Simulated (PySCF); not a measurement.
A made-up structure of C$_{3}$H$_{3}$B, singlet:

B1  (-0.858, 0.821, -0.560)
C2  (0.514, 0.650, -0.751)
C3  (-0.170, -0.285, 0.348)
C4  (1.162, -0.366, 0.151)
H5  (-1.896, 0.659, -1.027)
H6  (-0.818, -0.777, 1.066)
H7  (2.007, -0.740, 0.693)
(Å)

It is relaxed with PBE-D4/def2-SVP and then PBE0-D4/def2-TZVP (PySCF 2.14 with density fitting (its default auxiliary sets; JK sets also for MP2 and CCSD(T))). Atoms count as bonded within 1.22 times the sum of their covalent radii (H–H: 0.88 Å). The end point is not checked to be a true minimum.

(1) Does its bonding change? (A judgement: the text doesn't fix the answer.)

Results:

(1) Computed: Yes. Formed: none; broken: B1–C3.

Where it ends: The first stage lowers the energy by 1.75 eV in 25 steps. It ends as C₃H₃B ([BH][C]1[CH][CH]1):
```xyz
7
angstrom
B -1.0511 0.8711 -1.0397
C -0.2167 0.1701 -0.2171
C 0.0851 -0.7220 0.9145
C 1.0996 -0.2978 0.2474
H -1.7680 1.4725 -1.7465
H -0.3590 -1.2936 1.7099
H 2.1564 -0.2419 0.0561
```

Labels in which every atom is bracketed show which atoms are joined, not bond orders.

For scale, one of the runs: PBE0-D4/def2-TZVP relaxation, 142 basis functions, launched by `OMP_NUM_THREADS=2 python run.py`. Time: 39 s of wall clock on 2 CPU threads of an Arm Neoverse V2; the host was shared. Peak host memory: 1.3 GiB.
